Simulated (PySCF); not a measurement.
Nuclear quadrupole coupling in `C=CC/C=C\C(=O)[O-]`

C₆H₇O₂ (charge -1).
Cartesian coordinates in Å at the GFN2-xTB level; atoms count from 1:
```
atom  x, y, z in Å
C1    -2.8146    0.3176   -0.0702
C2    -1.5134    0.5582   -0.0208
C3    -0.4578   -0.4602    0.2106
C4     0.5978   -0.4215   -0.8608
C5     1.8772   -0.1640   -0.6341
C6     2.5671    0.1463    0.7157
O7     1.8848    0.0781    1.7561
O8     3.7693    0.4369    0.6121
H9    -3.5427    1.0988   -0.2288
H10   -3.2122   -0.6778    0.0605
H11   -1.1490    1.5700   -0.1561
H12    0.0784   -0.2435    1.1470
H13   -0.9036   -1.4594    0.2672
H14    0.2366   -0.6196   -1.8731
H15    2.5776   -0.1519   -1.4641
```

Field gradients from the PBE0/pcSseg-1 density (PySCF, non-relativistic), principal values in atomic units, ordered |Vxx| ≤ |Vyy| ≤ |Vzz|:

| atom | Vxx | Vyy | Vzz |
| --- | --- | --- | --- |
| O7 | 0.3410 | 1.0083 | -1.3493 |
| O8 | 0.5774 | 0.9300 | -1.5073 |

Q: Find the asymmetry η = (Vxx − Vyy)/Vzz and the couplings χ = eQV/h (234.96 MHz × Q in barn × V in au), with Q(17O) = −0.0256 b.

A: 
```json
{"atom": "O7", "environment": "carboxylate oxygen", "nucleus": "17O", "η": "0.49", "χzz (MHz)": "8.12", "χxx (MHz)": "-2.05", "χyy (MHz)": "-6.07"}
{"atom": "O8", "environment": "carboxylate oxygen", "nucleus": "17O", "η": "0.23", "χzz (MHz)": "9.07", "χxx (MHz)": "-3.47", "χyy (MHz)": "-5.59"}
```

The tensor is traceless: Vxx + Vyy + Vzz = 0.

Q: What is Vzz at O7 in SI units (1 au = 9.71736 × 10²¹ V/m²)?

A: -1.3493 au = -13.112 × 10²¹ V/m².

Q: And the gradient at the other heavy atoms, for which no coupling is worked out here?

A: 
| atom | environment | Vzz (au) | η |
| --- | --- | --- | --- |
| C1 | terminal =CH2 carbon | 0.186 | 0.89 |
| C2 | alkene CH carbon | 0.413 | 0.37 |
| C3 | allylic carbon | -0.184 | 0.36 |
| C4 | alkene CH carbon | 0.246 | 0.99 |
| C5 | alkene CH carbon | 0.383 | 0.44 |
| C6 | carboxylate carbon | 0.374 | 0.50 |

Q: What couplings would deuterons (Q(2H) = 0.00286 b) have in place of the hydrogens, at this geometry?

A: 
```csv
atom,bonded to,bond length (Å),Vzz (au),η,χzz (kHz)
H9,C1,1.080,0.3400,0.07,228
H10,C1,1.080,0.3383,0.07,227
H11,C2,1.084,0.3223,0.03,217
H12,C3,1.101,0.2515,0.03,169
H13,C3,1.096,0.3056,0.05,205
H14,C4,1.093,0.3123,0.06,210
H15,C5,1.086,0.3232,0.01,217
```

Isolated species at its GFN2-xTB geometry (one conformer only). The pcSseg-1 basis has no diffuse functions, a weakness for an anion. GFN2-xTB bond lengths can be off by several hundredths of an ångström, more for odd bonds, and the gradients follow them. The small basis limits the accuracy of the gradients.

Cost: the PBE0/pcSseg-1 NMR shielding run behind this (15 atoms in its input) took 32 s of wall time on one thread of Arm Neoverse V1, with a peak memory of 0.75 GiB. The host was shared with other jobs.
